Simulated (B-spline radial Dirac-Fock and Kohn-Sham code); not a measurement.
Cm⁵⁰⁺: L3-M45M45 lines in intermediate coupling

System: curium as Cm⁵⁰⁺, 1s2 2s2 2p6 3s2 3p6 3d10 4s2 4p6 4d10.

Method: Dirac-Fock energy differences between relaxed states, corrected for Breit and QED terms. Computed with an atomic code on a B-spline grid. The two-hole levels come from diagonalising the Coulomb interaction among the jj configurations; intensities are independent-particle Coulomb rates. Kinetic energies are from the vacuum level. Correlation energy is missing from these numbers.

| kinetic energy (eV) | J | leading jj holes (weight) | leading LS term (weight) | intensity (%) |
| --- | --- | --- | --- | --- |
| 7939.7 | 0 | M4M4 (1.00) | ³P0 (0.55) | 0.5 |
| 7972.2 | 2 | M4M4 (1.00) | ³F2 (0.64) | 2.7 |
| 8180.3 | 4 | M4M5 (1.00) | ¹G4 (0.83) | 47.2 |
| 8181.5 | 1 | M4M5 (1.00) | ³P1 (1.00) | 0.5 |
| 8187.7 | 2 | M4M5 (1.00) | ³P2 (0.51) | 6.1 |
| 8201.0 | 3 | M4M5 (1.00) | ³F3 (1.00) | 8.0 |
| 8378.5 | 0 | M5M5 (1.00) | ¹S0 (0.55) | 1.5 |
| 8406.5 | 2 | M5M5 (1.00) | ¹D2 (0.49) | 7.8 |
| 8418.1 | 4 | M5M5 (1.00) | ³F4 (0.83) | 25.8 |

The strongest line, by its leading LS label ¹G4, lies at 8180.3 eV. The mean weight of the leading component is 1.00 in jj and 0.71 in LS coupling, so jj labels describe these levels better.
